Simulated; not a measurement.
Species: Cm XV. Configuration: [Hg] 6p2 (not the ground configuration).

Calculated with a radial shooting solver on a logarithmic mesh with Libxc functionals: scalar-relativistic Kohn-Sham, PBEsol, spin-polarised, spherical densities, finite nucleus; open shells are filled with parallel spins first (spin-orbit coupling, left out, can overturn this in heavy ions); Fermi nuclear charge, rms radius 5.8153 fm.

Energy parts (eV):
| part | energy |
|---|---|
| total | -847318.92 |
| kinetic | 1014120.93 |
| electron-nucleus | -2139560.81 |
| Hartree | 291513.44 |
| exchange-correlation | -13392.50 |

Orbitals (lengths in bohr, moments of r in powers of bohr; <r^-3> diverges for s and p1/2; r(max) is where P^2 peaks):
orbital	occ.	eigenvalue (eV)	<r^-3>	r(max)	<r^2>	<r>
1s up	1	-128921.1	-	0.007513	0.0002318	0.01281
1s down	1	-128920.9	-	0.007513	0.0002318	0.01281
2s up	1	-24722.96	-	0.04521	0.003443	0.05373
2s down	1	-24722.86	-	0.04521	0.003443	0.05373
2p up	3	-20283.59	57010	0.03910	0.003150	0.05066
2p down	3	-20283.45	57010	0.03910	0.003150	0.05066
3s up	1	-6526.433	-	0.1283	0.02206	0.1387
3s down	1	-6526.320	-	0.1283	0.02206	0.1387
3p up	3	-5306.013	14060	0.1321	0.02405	0.1439
3p down	3	-5305.889	14060	0.1321	0.02405	0.1439
3d up	5	-4312.322	1501	0.1082	0.02010	0.1312
3d down	5	-4312.204	1501	0.1082	0.02010	0.1312
4s up	1	-1897.056	-	0.2848	0.1007	0.2988
4s down	1	-1896.884	-	0.2848	0.1007	0.2987
4p up	3	-1498.350	3794	0.3064	0.1187	0.3235
4p down	3	-1498.167	3794	0.3064	0.1187	0.3234
4d up	5	-1120.329	372.9	0.3089	0.1286	0.3345
4d down	5	-1120.132	372.9	0.3089	0.1286	0.3345
4f up	7	-729.1058	85.16	0.2656	0.1239	0.3262
4f down	7	-728.9076	85.18	0.2656	0.1238	0.3261
5s up	1	-625.0332	-	0.5826	0.4111	0.6069
5s down	1	-624.6165	-	0.5827	0.4109	0.6068
5p up	3	-496.0401	987.7	0.6467	0.5156	0.6787
5p down	3	-495.5887	988.5	0.6468	0.5145	0.6781
5d up	5	-364.8144	85.39	0.7170	0.6635	0.7673
5d down	5	-364.1348	85.82	0.7167	0.6594	0.7651
6s up	1	-272.0968	-	1.140	1.501	1.165
6s down	1	-269.3111	-	1.134	1.491	1.160
6p up	2	-228.2720	292.7	1.285	1.897	1.309
6p down	0	-225.0953	294.8	1.281	1.897	1.308

The highest occupied level is 6p up at -228.27 eV. The electron density at the nucleus is 9.639e+06 e/bohr^3 (large components only). Summed over all electrons, <r^2> = 21.66 bohr^2, which gives a Langevin (diamagnetic) susceptibility term of -17.2 x 10^-6 cm^3/mol.

Cost: the run behind this took 0.31 s on one thread (processor not recorded).
